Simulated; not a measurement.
Ir20+, configuration [Kr] 4d10 4f11.

All-electron calculation, Dirac Kohn-Sham, BLYP, spin-unpolarised, spherical densities, point nucleus; open shells are shared between the two j in proportion to 2j + 1. Program: a radial shooting solver on a logarithmic mesh with Libxc functionals.

Energy parts (eV):
total: -481688.16
kinetic: 549562.29
electron-nucleus: -1179797.34
Hartree: 157555.41
exchange-correlation: -9008.53

Orbitals (lengths in bohr, moments of r in powers of bohr):
1s1/2: occ. 2; eigenvalue (eV) -76545.60; <1/r> 92.27; <r> 0.01743; small-component weight 8.51e-02
2s1/2: occ. 2; eigenvalue (eV) -13800.96; <1/r> 22.58; <r> 0.07293; small-component weight 1.94e-02
2p1/2: occ. 2; eigenvalue (eV) -13241.74; <1/r> 22.53; <r> 0.06015; small-component weight 1.95e-02
2p3/2: occ. 4; eigenvalue (eV) -11612.77; <1/r> 18.59; <r> 0.06847; small-component weight 1.74e-02
3s1/2: occ. 2; eigenvalue (eV) -3613.054; <1/r> 8.296; <r> 0.1897; small-component weight 6.46e-03
3p1/2: occ. 2; eigenvalue (eV) -3362.885; <1/r> 8.207; <r> 0.1799; small-component weight 6.40e-03
3p3/2: occ. 4; eigenvalue (eV) -3005.545; <1/r> 7.184; <r> 0.1951; small-component weight 5.81e-03
3d3/2: occ. 4; eigenvalue (eV) -2588.546; <1/r> 7.080; <r> 0.1702; small-component weight 5.69e-03
3d5/2: occ. 6; eigenvalue (eV) -2511.272; <1/r> 6.843; <r> 0.1749; small-component weight 5.53e-03
4s1/2: occ. 2; eigenvalue (eV) -1150.182; <1/r> 3.549; <r> 0.4178; small-component weight 2.22e-03
4p1/2: occ. 2; eigenvalue (eV) -1044.036; <1/r> 3.445; <r> 0.4198; small-component weight 2.14e-03
4p3/2: occ. 4; eigenvalue (eV) -956.1891; <1/r> 3.098; <r> 0.4508; small-component weight 1.92e-03
4d3/2: occ. 4; eigenvalue (eV) -781.6962; <1/r> 2.915; <r> 0.4557; small-component weight 1.75e-03
4d5/2: occ. 6; eigenvalue (eV) -764.8406; <1/r> 2.836; <r> 0.4653; small-component weight 1.69e-03
4f5/2: occ. 4.71429; eigenvalue (eV) -541.1077; <1/r> 2.541; <r> 0.4706; small-component weight 1.39e-03
4f7/2: occ. 6.28571; eigenvalue (eV) -537.2953; <1/r> 2.513; <r> 0.4752; small-component weight 1.37e-03

The highest occupied level is 4f7/2 at -537.30 eV. For comparison, the ionisation energy in NIST's Atomic Spectra Database is 560 eV (theoretical). In exact Kohn-Sham theory the highest level is minus the ionisation energy, but local and semilocal functionals leave it too shallow, through self-interaction and a potential that decays too fast; potentials with the right tail come closer. Summed over all electrons, <r^2> = 7.785 bohr^2, which gives a Langevin (diamagnetic) susceptibility term of -6.17 x 10^-6 cm^3/mol.

Beside tabulated values, note that spin-unpolarised runs miss the spin-polarisation part of the exchange energy of open shells.

The calculation behind this took 0.17 s of wall time on one thread (processor not recorded).
